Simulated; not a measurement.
`B[NH][GaH][F]` + `C=[CH][GaH2]` → `C=[C]([GaH2])[GaH][F]` + `BN`  (formal exchange of groups at a Ga–N bond)

Isolated molecules relaxed with PBE0-D4/def2-TZVP; ΔE leaves out vibrations. CBS: MP2 limit from def2 TZ/QZ plus the TZ coupled-cluster correction, frozen cores. This one scheme is used for every species. DFT in def2-TZVPP. For Ga outer-core shells are correlated without core-valence functions, which leaves a few kJ/mol of doubt a bond. Scalar relativity is left out up to krypton. One conformer a species, not always the lowest.

CCSD(T)/CBS gives +32.5 kJ/mol.

Question: Another level gave +37.9 kJ/mol. Which?
A. BLYP-D4/def2-TZVPP
B. HF/def2-TZVPP
C. CAM-B3LYP-D4/def2-TZVPP
D. CCSD/def2-TZVPP

Answer: D. CCSD/def2-TZVPP 37.9, BLYP-D4 28.0, HF/def2-TZVPP 46.2, CAM-B3LYP-D4 33.8 kJ/mol.

Question: What do rigid-rotor, harmonic-oscillator terms from PBE0-D4/def2-TZVP frequencies (298.15 K, 1 bar) make of the CCSD(T)/CBS value? (Estimate.)

Answer: The calculation gave: ΔZPE = +0.4 kJ/mol, ΔH = +34.4 kJ/mol, ΔS = -5 J/(mol·K), ΔG = +35.8 kJ/mol. Modes under 50 cm⁻¹ make the entropy rough.

Largest T1 diagnostic among the species: 0.014.

At CCSD(T), def2-SVP lies +5.0 kJ/mol from the extrapolated value and def2-TZVPP +3.1 kJ/mol. In def2-TZVPP, CCSD(T) changes the Hartree–Fock value by −10.6 kJ/mol (the triples alone add −2.3 kJ/mol) and MP2 changes it by −11.5 kJ/mol. From BLYP to BHLYP (50 % exact exchange), in def2-TZVPP and without D4, ΔE moves by +5.7 kJ/mol.

CCSD(T)/CBS has its own doubt, a few kJ/mol and more with outer-core shells, so smaller differences from it don't rank the levels.

Wall-clock times of runs on species here (6 to 10 atoms): BLYP-D4/def2-TZVPP single point (4 runs), 0.6 to 3.5 s each on 2 to 4 threads; PBE0-D4/def2-TZVP vibrational analysis (4 runs), 9 s to 2.2 min each on 2 to 4 threads, plus one NVIDIA H100 GPU for one of the runs. They ran on various AMD EPYC and Arm Neoverse processors (where recorded). Some hosts and some GPUs were shared, and the program was a development build.
